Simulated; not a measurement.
The numbers below are computed, except where a source is named.
Kinetic energies: the exact non-interacting value of the Kohn-Sham orbitals and orbital-free approximations, as 100 (|E| - |E exact|)/|E exact|, negative where the magnitude is too small. Species: B+ [He] 2s2; Rh4+ [Kr] 4d5; Al+ [Ne] 3s2; Ra2+ [Rn]. Level of theory: non-relativistic Kohn-Sham, PBE, spin-polarised, spherical densities, point nucleus (a radial shooting solver on a logarithmic mesh with Libxc functionals). Every spin shell is full or empty, so the densities are truly spherical. Functionals are evaluated on that one density, not self-consistently.

| functional | B+ | Rh4+ | Al+ | Ra2+ |
|---|---|---|---|---|
| exact (hartree) | 24.2139 | 4681.93 | 241.635 | 23092.8 |
| Thomas-Fermi | -10.35 | -5.45 | -7.72 | -4.46 |
| von Weizsacker | -8.20 | -56.89 | -35.21 | -65.72 |
| TF + vW | +81.45 | +37.65 | +57.07 | +29.82 |
| TF + vW/9 | -0.15 | -0.67 | -0.52 | -0.65 |
| TF + vW/5 | +8.01 | +3.17 | +5.24 | +2.40 |
| LC94 | -0.16 | +0.08 | +0.13 | +0.04 |
| APBEK | -0.14 | +0.14 | +0.27 | +0.06 |
| revAPBEK | +0.66 | +0.33 | +0.67 | +0.19 |
| Perdew 92 | -0.13 | -0.66 | -0.51 | -0.64 |
| Thakkar | +0.06 | -0.52 | -0.01 | -0.79 |
| Pearson | -4.38 | -0.94 | -1.84 | -0.79 |
| LKT | +52.83 | +20.05 | +33.19 | +15.36 |
| PG1 | +45.49 | +15.79 | +27.05 | +11.97 |
| DePristo-Kress | -1.60 | -0.06 | -0.03 | -0.18 |
| Ernzerhof | +1.88 | -0.36 | +0.20 | -0.45 |

Run times: 4 timed runs behind this needed 0.1 to 0.35 s of wall time each, on one thread (processor not recorded).
